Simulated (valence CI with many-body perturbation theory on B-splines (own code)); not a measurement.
Values are calculated unless marked as measured or tabulated.
## Fm36+: what each term of the Hamiltonian does

Level of theory: valence CI with perturbative core correlation (CI+MBPT): four valence electrons over a frozen Dirac-Fock core [Kr] 4d10 4f14, radial functions for each j: 11 s, 11 p, 9 d, 7 f, 5 g, 2 h, 1 i, with the one-electron correlation potential Σ1, the two-electron term Σ2, the three-electron term Σ3, Breit, model QED; selected CI, second order for the rest (own B-spline code, finite nucleus).

No measured spectrum was set against this ion. As an estimate, large intervals hold to a few tenths of a per cent, small ones and those within an open d or f shell to about a per cent. The list stops below the first excitations out of the core.

Each rung adds one term. CI alone is the Dirac-Coulomb CI over the frozen core; QED comes last and gives the full result, which names the levels. Energies are above (5s^2 5p1/2^2) J=0 on the same rung, in eV.

Levels are named by their leading jj configuration (3d3/2^4 stands for four electrons in 3d with j = 3/2), which in mixed levels can hold well under half, so a name can repeat and another be missing.

| Level | CI alone | Σ1 | Σ2 | Σ3 | Breit | QED | Full |
| --- | --- | --- | --- | --- | --- | --- | --- |
| (5s^2 5p1/2 5p3/2) J=1 | 120.53 | +0.807 | +0.555 | +0.031 | -1.333 | +0.039 | 120.63 |
| (5s^2 5p1/2 5p3/2) J=2 | 123.64 | +0.809 | +0.466 | +0.020 | -1.344 | +0.038 | 123.63 |
| (5s 5p1/2^2 5p3/2) J=2 | 204.40 | +0.800 | +0.820 | +0.038 | -0.518 | -1.032 | 204.51 |
| (5s 5p1/2^2 5p3/2) J=1 | 215.31 | +0.813 | -0.146 | +0.018 | -0.525 | -1.014 | 214.46 |
| (5s^2 5p3/2^2) J=2 | 246.63 | +1.616 | +0.965 | +0.034 | -2.659 | +0.072 | 246.66 |

The middle columns are the shifts that each term adds.

**Question.** How does the ionisation energy move along the ladder, and which term matters most?

**Answer.** CI alone 1386.0, + Σ1 1389.2, + Σ2 1390.2, + Σ3 1390.1, + Breit 1387.7, + QED 1387.6 eV. The largest step is Σ1, 3.2 eV. NIST lists 1370 ± 70 eV (theoretical).

Time and hardware: the calculation behind this took 1.7 min on one thread of Arm Neoverse V2. The host was shared, so the time is rough.
